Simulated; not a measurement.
La4+, configuration [Kr] 4d10 5s2 5p5. All-electron calculation, scalar-relativistic Kohn-Sham, B86b exchange with PBE correlation, spin-polarised, spherical densities, finite nucleus; open shells are filled with parallel spins first (spin-orbit coupling, left out, can overturn this in heavy ions); Fermi nuclear charge, rms radius 4.855 fm. Program: a radial shooting solver on a logarithmic mesh with Libxc functionals.

Unscreened Slater integrals over Kohn-Sham orbitals (hartree). They are taken over the spin-up orbitals. Empty in this configuration: 4f.

integral      value
F0(5p,5p)   0.52710
F2(5p,5p)   0.28749
F0(5p,5s)   0.55629
G1(5p,5s)   0.37710
F0(5p,4d)   0.65173
F2(5p,4d)   0.19520
G1(5p,4d)  0.057124
G3(5p,4d)  0.055679
F0(5p,4f)   0.61296
F2(5p,4f)   0.23732
G2(5p,4f)   0.13748
G4(5p,4f)   0.10526
F0(5s,5s)   0.59296
F0(5s,4d)   0.71986
G2(5s,4d)  0.083037
F0(5s,4f)   0.66910
G3(5s,4f)   0.15005
F0(4d,4d)    1.1759
F2(4d,4d)   0.59932
F4(4d,4d)   0.40080
F0(4d,4f)   0.98849
F2(4d,4f)   0.46675
F4(4d,4f)   0.29602
G1(4d,4f)   0.55267
G3(4d,4f)   0.34329
G5(4d,4f)   0.24172
F0(4f,4f)   0.86222
F2(4f,4f)   0.40626
F4(4f,4f)   0.25403
F6(4f,4f)   0.18249

Derived for the open shells (J is the average intra-shell exchange parameter used in DFT+U). 5p: J = F2/5 = 0.05750 hartree.

Time and hardware: the run behind this needed 0.29 s on one thread (processor not recorded).
